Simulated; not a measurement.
Isoelectronic series with 59 electrons, each ion in its NIST ground configuration. Method: scalar-relativistic Kohn-Sham, r2SCAN, spin-unpolarised, spherical densities, finite nucleus; meta-GGA in the generalised Kohn-Sham scheme; Fermi nuclear charge, rms radius of each element as measured or else 0.836 A^(1/3) + 0.57 fm; computed with a radial shooting solver on a logarithmic mesh with Libxc functionals. Total energies (hartree) and mean radii <r> (bohr):

ion            configuration  E (hartree)      4f      4d
Pr              [Xe] 4f3 6s2   -9237.9077   1.208  0.7277
Gd5+   [Kr] 4d10 4f6 5s2 5p5  -11265.6766  0.7873  0.6322
Tm10+     [Kr] 4d10 4f11 5s2  -13537.1391  0.6602  0.5653
W15+      [Kr] 4d10 4f11 5s2  -16063.7319  0.5304  0.4975
Au20+     [Kr] 4d10 4f12 5s1  -18853.2155  0.4551  0.4454
Po25+         [Kr] 4d10 4f13  -21920.7106  0.4008  0.4029
Ac30+         [Kr] 4d10 4f13  -25278.2160  0.3563  0.3660
Pu35+         [Kr] 4d10 4f13  -28945.2114  0.3215  0.3352
Es40+         [Kr] 4d10 4f13  -32947.4437  0.2932  0.3090

Timing: 9 timed runs behind this took 0.09 to 0.2 s of wall time each (median 0.11 s), on one thread (processor not recorded).
